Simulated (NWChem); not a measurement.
```csv
,SMILES,formula,geometry optimised at
A,C[S][Au]<-[NH3],CH6AuNS,PBE0/def2-SVP
B,[F][Cd]1[NH]C=[NH]->1,CH3CdFN2,PBE-D3(BJ)/def2-SVP
C,[CH3][Zn][F],CH3FZn,PBE0/def2-SVP
D,[PH2][GeH3],GePH5,PBE-D3(BJ)/def2-SVP
```

Problem. Rank by dipole moment, lowest first, as NWChem gives it at B3PW91/def2-SVP; def2 core potentials past Kr. Flexible species stand in one conformer each, which need not be the lowest.

Solution. D (0.82 D), C (2.50 D), B (4.75 D), A (7.46 D)
